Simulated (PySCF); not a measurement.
Order these species by their calculated properties.

Species are written as SMILES; each is one conformer at its optimised geometry, gas phase, non-relativistic unless stated. Electronic properties by PySCF.

Dipoles, sizes and rotational constants follow the conformer. The torsions of the flexible species, by atom-mapped SMILES:
- `[CH3:1][CH2:2][O:3][CH2:4][CH2:5][C@@H:6]1[CH2:7][C@H:8]1[F:9]`: C1–C2–O3–C4 -179°, C2–O3–C4–C5 -177°, O3–C4–C5–C6 68°, C4–C5–C6–C7 159°
- `[CH3:1][Si@@H:2]1[CH:3]=[CH:4][O:5][C@H:6]1[CH:7]([F:8])[F:9]`: O5–C6–C7–F8 -169°
- `[Cl:1]/[CH:2]=[CH:3]/[CH2:4][SiH2:5][c:6]1[cH:7][cH:8][cH:9][s:10]1`: C2–C3–C4–Si5 95°, C3–C4–Si5–C6 -56°, C4–Si5–C6–C7 97°
- `[CH:1]#[C:2][CH2:3]/[C:4](=[C:5]\[CH3:6])[CH2:7][F:8]`: C2–C3–C4–C5 106°, C3–C4–C7–F8 -64°
- `[CH2:1]=[C:2]([CH3:3])[O:4][SiH-:5][NH:6][C:7]([CH3:8])=[O:9]`: C1–C2–O4–Si5 -7°, C2–O4–Si5–N6 175°, O4–Si5–N6–C7 180°, Si5–N6–C7–C8 -174°
- `[CH3:1][CH:2]([CH3:3])[C@@H:4]([CH3:5])[CH2:6][O:7][CH:8]=[O:9]`: C1–C2–C4–C5 176°, C2–C4–C6–O7 -63°, C4–C6–O7–C8 112°, C6–O7–C8–O9 2°

The conformers of `C[Si@]1([SiH3])CCC[SiH2]1`, `CC[C@@H]1CC[C@H](F)CO1`, `FC[C@H]1CCCOCC1`, `CC[P@@](=O)(O)CCC(F)(F)F` and `CC1(C)O[Si@@H](P)O[SiH2]1` aren't listed.

Problem. Rank by dipole moment, highest first (PBE0/pcSseg-1 at GFN2-xTB geometries).
A. `C[Si@@H]1C=CO[C@H]1C(F)F`
B. `C#CC1=CCC(=C)O[SiH2]1`
C. `C#CCC`
D. `F[C@@H]1C[C@H]1CCOCC`
E. `O=S(=O)(F)F`

Solution. D (2.14 D), A (1.91 D), B (1.36 D), C (0.79 D), E (0.50 D).

Problem. By how much do the two ends of that ranking differ?

Solution. By 1.64 D, between `CCOCC[C@@H]1C[C@H]1F` and `O=S(=O)(F)F`.

Problem. Rank by smallest rotational constant, highest first (GFN2-xTB).
A. `Cl/C=C/C[SiH2]c1cccs1`
B. `C#CCC`
C. `C#CC/C(=[C]\C)CF` [radical]
D. `CCOCC[C@@H]1C[C@H]1F`
E. `C=C(C)O[SiH-]NC(C)=O`
F. `O=S(=O)(F)F`

Solution. F (4.761 GHz), B (4.185 GHz), C (1.037 GHz), D (0.616 GHz), E (0.515 GHz), A (0.455 GHz).

Problem. Rank by HOMO–LUMO gap, highest first (PBE0/pcSseg-1 at GFN2-xTB geometries).
A. `O1C=C[Si@H]([C@@H]1C(F)F)C`
B. `C[Si@]1([SiH3])CCC[SiH2]1`
C. `C#CC1=CCC(=C)O[SiH2]1`
D. `CC[C@@H]1CC[C@H](F)CO1`

Solution. D (8.62 eV), B (7.11 eV), A (6.97 eV), C (5.49 eV).

Problem. By how much do the two ends of that ranking differ?

Solution. By 3.13 eV, between `CC[C@@H]1CC[C@H](F)CO1` and `C#CC1=CCC(=C)O[SiH2]1`.

Problem. Rank by HOMO energy, highest first (PBE0/pcSseg-1 at GFN2-xTB geometries).
A. `FC[C@H]1CCCOCC1`
B. `O=COC[C@H](C)C(C)C`
C. `C#CCC`
D. `CC1(C)O[Si@@H](P)O[SiH2]1`
E. `O=S(=O)(F)F`
F. `CC[P@@](=O)(O)CCC(F)(F)F`

Solution. A (-7.27 eV), D (-7.49 eV), C (-7.71 eV), F (-7.98 eV), B (-8.25 eV), E (-10.88 eV).

Problem. Give the two extremes of that set in hartree.

Solution. `O=S(=O)(F)F`: -0.400 Eh; `FC[C@H]1CCCOCC1`: -0.267 Eh.

Run times: 14 timed runs behind this (inputs of 5 to 23 atoms) took 7.3 s to 2.5 min of wall time each (median 66 s), on one thread of various AMD EPYC, Arm Neoverse and Intel Xeon processors (where recorded). Some hosts were shared with other jobs.
